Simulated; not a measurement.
Geometry optimisation of C₆H₂₂Si₆⁻, a cluster cut from zinc blende SiC (hydrogen-capped).

```yaml
crystal:
  periodic: [false, false, false]
  atoms:
    - {symbol: Si, position_ang: [-1.650791, 0.601439, -2.859926]}
    - {symbol: Si, position_ang: [-1.614831, 0.578925, 1.666887]}
    - {symbol: Si, position_ang: [0.604642, -1.646121, -2.862813]}
    - {symbol: Si, position_ang: [0.586033, -1.614396, 1.665562]}
    - {symbol: Si, position_ang: [0.578677, 0.580603, -0.615966]}
    - {symbol: Si, position_ang: [0.611485, 0.611020, 3.922174]}
    - {symbol: C, position_ang: [-0.582241, -0.580381, -3.890074]}
    - {symbol: C, position_ang: [-0.465926, -0.468447, 0.575121]}
    - {symbol: C, position_ang: [-0.534918, 1.637567, -1.730654]}
    - {symbol: C, position_ang: [-0.569424, 1.633368, 2.844796]}
    - {symbol: C, position_ang: [1.638070, -0.528414, -1.732887]}
    - {symbol: C, position_ang: [1.637168, -0.566319, 2.844057]}
    - {symbol: H, position_ang: [-2.614039, -0.200465, -2.020173]}
    - {symbol: H, position_ang: [-2.470245, 1.492343, -3.760898]}
    - {symbol: H, position_ang: [-2.511252, -0.328625, 2.471921]}
    - {symbol: H, position_ang: [-2.505567, 1.454328, 0.818951]}
    - {symbol: H, position_ang: [-0.192849, -2.613542, -2.023660]}
    - {symbol: H, position_ang: [1.497457, -2.460958, -3.766082]}
    - {symbol: H, position_ang: [-0.317941, -2.514900, 2.470061]}
    - {symbol: H, position_ang: [1.464424, -2.501130, 0.816513]}
    - {symbol: H, position_ang: [1.479135, 1.483040, 0.197175]}
    - {symbol: H, position_ang: [-0.197456, -0.200707, 4.902233]}
    - {symbol: H, position_ang: [1.518160, 1.520207, 4.715412]}
    - {symbol: H, position_ang: [-1.234704, -1.234429, -4.507783]}
    - {symbol: H, position_ang: [0.022468, 0.027430, -4.599818]}
    - {symbol: H, position_ang: [-1.116109, -1.120539, -0.053263]}
    - {symbol: H, position_ang: [-1.159806, 2.320208, -1.116247]}
    - {symbol: H, position_ang: [0.113401, 2.279944, -2.367109]}
    - {symbol: H, position_ang: [-1.236944, 2.233733, 3.499702]}
    - {symbol: H, position_ang: [0.027633, 2.353668, 2.243660]}
    - {symbol: H, position_ang: [2.323028, -1.152011, -1.119746]}
    - {symbol: H, position_ang: [2.278051, 0.122699, -2.368906]}
    - {symbol: H, position_ang: [2.239590, -1.232391, 3.498551]}
    - {symbol: H, position_ang: [2.355651, 0.033243, 2.243236]}
basis:
  gaussian: {orbitals: def2-SVP}
total_charge: -1
magnetization: {spin_polarized: true, initial_magnetization: 1}
hamiltonian: {xc: pbe, dispersion: d4}
scf: {lower_state_search: "off"}
output: {orbitals: {seedname: orbitals}}
relax: {f_tol: 0.03, max_steps: 70}
```

```sh
$ dft run in.yaml --threads 2 --pin off --events-out ev --progress --plain --max-ram 32768MiB --backend cuda --devices 0, --max-vram 18GiB
```

It prints (some lines left out):

```
Functional definition: PBE
mean field -53794.31838057 eV, -1976.9047373873 hartree, gradient 7.5e-6 eV, S^2 0.751264; 0 other end points of the search recorded, 0 dependent functions left out
relax step   1: F+E_penalty+E_count = -53795.81235957 eV  Δ(F+E_penalty+E_count) = +0.000e0 eV  max|allowed force component| = 8.353e-1 eV/Å  Δτ_max = 0.0000 Å  (21 SCF iters, accepted)
mean field -53794.54421966 eV, -1976.9130368207 hartree, gradient 2.1e-6 eV, S^2 0.751619; 0 other end points of the search recorded, 0 dependent functions left out
relax step   2: F+E_penalty+E_count = -53796.02558771 eV  Δ(F+E_penalty+E_count) = -2.132e-1 eV  max|allowed force component| = 1.323e-1 eV/Å  Δτ_max = 0.0890 Å  (24 SCF iters, accepted)
mean field -53794.57279452 eV, -1976.9140869275 hartree, gradient 4.9e-6 eV, S^2 0.751660; 0 other end points of the search recorded, 0 dependent functions left out
relax step   3: F+E_penalty+E_count = -53796.05077445 eV  Δ(F+E_penalty+E_count) = -2.519e-2 eV  max|allowed force component| = 6.436e-2 eV/Å  Δτ_max = 0.0580 Å  (22 SCF iters, accepted)
mean field -53794.58560433 eV, -1976.9145576792 hartree, gradient 4.9e-6 eV, S^2 0.751698; 0 other end points of the search recorded, 0 dependent functions left out
relax step   4: F+E_penalty+E_count = -53796.06168966 eV  Δ(F+E_penalty+E_count) = -1.092e-2 eV  max|allowed force component| = 5.181e-2 eV/Å  Δτ_max = 0.0491 Å  (22 SCF iters, accepted)
mean field -53794.59716078 eV, -1976.9149823712 hartree, gradient 4.8e-6 eV, S^2 0.751742; 0 other end points of the search recorded, 0 dependent functions left out
relax step   5: F+E_penalty+E_count = -53796.06863685 eV  Δ(F+E_penalty+E_count) = -6.947e-3 eV  max|allowed force component| = 5.816e-2 eV/Å  Δτ_max = 0.0658 Å  (22 SCF iters, accepted)
mean field -53794.52290513 eV, -1976.9122535263 hartree, gradient 5.4e-6 eV, S^2 0.751710; 0 other end points of the search recorded, 0 dependent functions left out
relax step   6: F+E_penalty+E_count = -53795.99175449 eV  Δ(F+E_penalty+E_count) = +7.688e-2 eV  max|allowed force component| = 8.893e-1 eV/Å  Δτ_max = 0.0714 Å  (22 SCF iters, rejected (line search))
mean field -53794.60331507 eV, -1976.9152085369 hartree, gradient 2.0e-6 eV, S^2 0.751749; 0 other end points of the search recorded, 0 dependent functions left out
relax step   7: F+E_penalty+E_count = -53796.07181196 eV  Δ(F+E_penalty+E_count) = -3.175e-3 eV  max|allowed force component| = 2.219e-2 eV/Å  Δτ_max = 0.0357 Å  (21 SCF iters, accepted)
mean field -53794.61054346 eV, -1976.9154741756 hartree, gradient 1.8e-6 eV, S^2 0.751766; 0 other end points of the search recorded, 0 dependent functions left out
relax step   8: F+E_penalty+E_count = -53796.07416506 eV  Δ(F+E_penalty+E_count) = -2.353e-3 eV  max|allowed force component| = 5.269e-2 eV/Å  Δτ_max = 0.0656 Å  (22 SCF iters, accepted)
mean field -53794.61347731 eV, -1976.9155819923 hartree, gradient 2.4e-6 eV, S^2 0.751773; 0 other end points of the search recorded, 0 dependent functions left out
relax step   9: F+E_penalty+E_count = -53796.07515862 eV  Δ(F+E_penalty+E_count) = -9.936e-4 eV  max|allowed force component| = 3.245e-2 eV/Å  Δτ_max = 0.0545 Å  (21 SCF iters, accepted)
mean field -53794.61351265 eV, -1976.9155832911 hartree, gradient 1.8e-6 eV, S^2 0.751762; 0 other end points of the search recorded, 0 dependent functions left out
relax step  10: F+E_penalty+E_count = -53796.07542101 eV  Δ(F+E_penalty+E_count) = -2.624e-4 eV  max|allowed force component| = 2.545e-2 eV/Å  Δτ_max = 0.0424 Å  (21 SCF iters, accepted)
Total energy: -53796.07549109 eV, -1976.9693100079 hartree
Atom 0 at    -1.621637     0.621572    -2.972940 Å, force    -0.006122     0.000750     0.014508 eV/Å
Atom 1 at    -1.626277     0.517548     1.821500 Å, force     0.015103     0.007491     0.025208 eV/Å
Atom 2 at     0.624525    -1.617166    -2.974716 Å, force     0.000300    -0.006138     0.014340 eV/Å
Atom 3 at     0.524669    -1.625943     1.819705 Å, force     0.006913     0.014309     0.025449 eV/Å
Atom 4 at     0.395295     0.397133    -0.612822 Å, force     0.003613     0.004251    -0.017133 eV/Å
Atom 5 at     0.687357     0.686479     3.897773 Å, force    -0.000100     0.000196     0.010537 eV/Å
Atom 6 at    -0.505059    -0.503499    -4.015979 Å, force    -0.002051    -0.001961    -0.012525 eV/Å
Atom 7 at    -0.592324    -0.594905     0.687548 Å, force    -0.006386    -0.006752    -0.000233 eV/Å
Atom 8 at    -0.622561     1.585093    -1.694641 Å, force    -0.003531     0.010556    -0.010186 eV/Å
Atom 9 at    -0.535799     1.683339     2.855899 Å, force     0.009421    -0.003767     0.002623 eV/Å
Atom 10 at     1.585765    -0.615843    -1.696464 Å, force     0.010588    -0.003609    -0.009968 eV/Å
Atom 11 at     1.687581    -0.532350     2.854064 Å, force    -0.003764     0.009275     0.002278 eV/Å
Atom 12 at    -2.766727    -0.149768    -2.364414 Å, force     0.008220     0.001528    -0.003169 eV/Å
Atom 13 at    -2.271508     1.628200    -3.939520 Å, force     0.004039    -0.001718     0.002664 eV/Å
Atom 14 at    -2.634551    -0.221664     2.677660 Å, force     0.000656     0.001850    -0.014745 eV/Å
Atom 15 at    -2.497868     1.417453     0.929290 Å, force    -0.006219    -0.011707    -0.007976 eV/Å
Atom 16 at    -0.142617    -2.765201    -2.366443 Å, force     0.001600     0.008140    -0.003022 eV/Å
Atom 17 at     1.632408    -2.263059    -3.942652 Å, force    -0.001539     0.004119     0.002785 eV/Å
Atom 18 at    -0.210373    -2.637486     2.675594 Å, force     0.001738     0.000721    -0.014421 eV/Å
Atom 19 at     1.426685    -2.493912     0.926095 Å, force    -0.011435    -0.005774    -0.008158 eV/Å
Atom 20 at     1.310398     1.314782     0.220588 Å, force    -0.004453    -0.004805     0.001394 eV/Å
Atom 21 at    -0.025202    -0.029449     5.023366 Å, force    -0.001056    -0.001161    -0.005618 eV/Å
Atom 22 at     1.656976     1.658899     4.587550 Å, force     0.001130     0.001113    -0.006953 eV/Å
Atom 23 at    -1.124030    -1.123967    -4.702141 Å, force     0.008344     0.008330     0.005927 eV/Å
Atom 24 at     0.135763     0.139952    -4.667892 Å, force    -0.004543    -0.004496     0.008569 eV/Å
Atom 25 at    -1.276649    -1.281137     0.139053 Å, force     0.003004     0.002915    -0.009307 eV/Å
Atom 26 at    -1.313604     2.170930    -1.046681 Å, force     0.002380    -0.003483    -0.003705 eV/Å
Atom 27 at     0.048759     2.320728    -2.209167 Å, force    -0.007183    -0.010321     0.007541 eV/Å
Atom 28 at    -1.166021     2.327924     3.508615 Å, force     0.001728    -0.001455    -0.002647 eV/Å
Atom 29 at     0.027434     2.359461     2.169531 Å, force    -0.003772    -0.001550     0.002341 eV/Å
Atom 30 at     2.174487    -1.305406    -1.049549 Å, force    -0.003368     0.002289    -0.003655 eV/Å
Atom 31 at     2.318675     0.058352    -2.211105 Å, force    -0.010194    -0.007111     0.007523 eV/Å
Atom 32 at     2.334891    -1.160883     3.505712 Å, force    -0.001542     0.001689    -0.002729 eV/Å
Atom 33 at     2.361168     0.033783     2.167590 Å, force    -0.001522    -0.003711     0.002462 eV/Å
Dipole moment:     0.148839     0.149342    -0.107178 e Å
Checks for a lower state left out: stability, starts, cluster_reference, orbital_swaps, neighbouring_geometries, increment
```

It took 85 s on 2 threads of AMD EPYC 7R13 on a shared host and a share (18 GiB) of an NVIDIA H100 80GB HBM3.

The highest occupied level of the relaxed charge -1 doublet lies above zero (up to 2.30 eV). By energy differences it is unbound by 0.95 eV (each at its own geometry, against the charge 0 singlet, at PBE0-D4/def2-TZVP) and held by the finite basis.
